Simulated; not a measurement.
Reactions of C$_{2}$H$_{3}$FOTe, SMILES `FC1([TeH])CO1`.

Gas-phase electronic energies from the program, PBE0-D4/def2-TZVP geometries. CCSD(T)/CBS adds triple-zeta CCSD(T) − MP2 to the extrapolated MP2 energy (def2 sets, frozen cores). This one scheme is used for every species. Functionals use def2-TZVPP. B3LYP here is the variant with VWN-RPA as its local correlation; programs differ in this. def2 core potentials past Kr. For Te outer-core shells are correlated without core-valence functions, which leaves a few kJ/mol of doubt a bond. One conformer a species, not always the lowest.

| reaction | B3LYP-D4 (kJ/mol) | HF/CBS(def2) (kJ/mol) | CCSD(T)/CBS(def2) (kJ/mol) |
| --- | --- | --- | --- |
| `FC1([TeH])CO1` + `C=NC` → `C=NC[TeH]` + `FC1CO1` | -17 | -16 | -17 |
| `FC1([TeH])CO1` + `N=CS` → `N=C(S)[TeH]` + `FC1CO1` | -19 | -17 | -18 |
| `FC1([TeH])CO1` + `[CH3][Al]1[CH2][O]1` → `[TeH][Al]1[CH2][O]1` + `CC1(F)CO1` | -135 | -164 | -143 |
| `FC1([TeH])CO1` + `NC1=NC1F` → `FC1N=C1[TeH]` + `NC1(F)CO1` | -3 | -15 | -12 |
| `FC1([TeH])CO1` + `C#CCC` → `C#CC[TeH]` + `CC1(F)CO1` | -36 | -45 | -37 |
| `FC1([TeH])CO1` + `CC` → `CC[TeH]` + `FC1CO1` | -7 | -21 | -12 |
| `FC1([TeH])CO1` + `O[SiH](O)O` → `O[Si](O)(O)[TeH]` + `FC1CO1` | -102 | -112 | -102 |

Largest T1 diagnostic: 0.015, for `[CH3][Al]1[CH2][O]1`.

Wall times of runs on species here (6 to 10 atoms): PBE0-D4/def2-TZVPP single point (18 runs), 0.65 to 4.5 s each; PBE0-D4/def2-TZVP vibrational analysis (14 runs), 20 s to 2 min each. They ran on 2 to 4 threads of various AMD EPYC, Arm Neoverse and Intel Xeon processors (where recorded). Some hosts were shared, so the times are rough. The program was a development build.
